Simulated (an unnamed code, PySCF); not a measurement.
The unnamed code was given this input:
Unnamed-code input:
```yaml
crystal:
  periodic: [false, false, false]
  atoms:
    - {symbol: F, position_ang: [-1.93329424, -1.01662280, -0.00233973]}
    - {symbol: C, position_ang: [-1.22830140, 0.02741489, -0.00872075]}
    - {symbol: F, position_ang: [-1.88585171, 1.10186364, -0.02477562]}
    - {symbol: I, position_ang: [0.78758721, -0.01757843, 0.00559175]}
basis:
  gaussian:
    orbitals: STO-3G
hamiltonian:
  xc: r2scan
total_charge: 1
accuracy: high
```

Problem. Convert this to an input for PySCF.

Solution. Several could match; the one computed here: 
```python
from pyscf import gto, scf, dft

mol = gto.M(
    atom='''
F    -1.933294   -1.016623   -0.002340
C    -1.228301    0.027415   -0.008721
F    -1.885852    1.101864   -0.024776
I     0.787587   -0.017578    0.005592
''',
    basis='sto-3g',
    charge=1,
    spin=0,
    verbose=3,
)

mf = dft.RKS(mol)
mf.xc = 'r2scan'
mf.grids.atom_grid = (99, 590)
mf.grids.prune = None
mf.kernel()
```

Both were run: the unnamed code gave -7087.123862 Eh and PySCF -7087.123827 Eh, 0.035 mEh apart.
